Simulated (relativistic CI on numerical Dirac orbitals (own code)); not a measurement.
Sensitivity of the levels of Th¹⁰⁺ to α and to the nuclear radius

Computed by Dirac-Coulomb-Breit CI, KLI orbitals optimised for each configuration, derivatives by finite differences, unscaled Slater integrals, QED left out (own radial code, finite nucleus).

Configuration list (outside the closed core [Xe] 4f14 5d10): 6s2, 6s.6p, 6p2, 5f2, 6s.6d, 6s.5f, 5f.6p, 6d2. Levels of other configurations are missing.

With x = (α/α₀)² − 1 an excitation energy changes as ω = ω₀ + qx; K = 2q/ω₀ is the relative enhancement. Terms are leading LS components, so labels can repeat. The field-shift factor is F = δν/δ⟨r²⟩ for the transition from the lowest level.

Lowest level 6s2 1S_0.

| Level | ω₀ (cm⁻¹) | q (cm⁻¹) | F (GHz/fm²) |
| --- | --- | --- | --- |
| 6s.6p 3P°_0 | 135924 | 33580 | -502 |
| 6s.6p 3P°_1 | 150304 | 42890 | -507 |
| 6s.6p 3P°_2 | 229789 | 166300 | -564 |
| 6s.6p 1P°_1 | 271304 | 153700 | -535 |
| 6s.5f 3F°_2 | 303439 | 209300 | -568 |
| 6s.5f 3F°_3 | 305234 | 210400 | -568 |
| 6s.5f 3F°_4 | 308752 | 212900 | -566 |
| 6s.5f 1F°_3 | 320674 | 216100 | -578 |
| 6p2 3P_0 | 327027 | 81560 | -1020 |
| 6p2 3P_1 | 404374 | 203900 | -1070 |
| 6p2 1D_2 | 404558 | 203000 | -1030 |
| 5f.6p 3G_3 | 460212 | 248400 | -1090 |
| 5f.6p 3F_2 | 462023 | 224300 | -905 |
| 5f.6p 3D_3 | 468487 | 247900 | -1030 |
| 6s.6d 3D_1 | 471040 | 173700 | -558 |
| 5f.6p 3G_4 | 472828 | 257000 | -1090 |
| 6s.6d 3D_2 | 477948 | 222200 | -799 |
| 6p2 3P_2 | 483244 | 247800 | -806 |
| 6s.6d 3D_3 | 487830 | 195800 | -609 |
| 6s.6d 1D_2 | 518110 | 270900 | -895 |
| 6p2 1S_0 | 520377 | 328100 | -1120 |
| 5f.6p 1F_3 | 547375 | 375800 | -1140 |
| 5f.6p 3F_4 | 552243 | 378000 | -1140 |

At this charge transitions that keep the count of f electrons are usually good to a few per cent. Levels and lines within the n = 5 or 6 shells can be off by up to 10 % or somewhat more, and those that change n by about 2 %, since core polarisation is missing. Levels that differ in their count of f electrons can be misplaced by several ten thousand cm⁻¹, since the correlation energy of f electrons is missing or only estimated; rates across such gaps can be off by orders of magnitude.

(1) Which transition from the lowest level has the largest |K|?

## Answers

(1) 6s.6p 3P°_2 at 229789 cm⁻¹, K = 1.45.
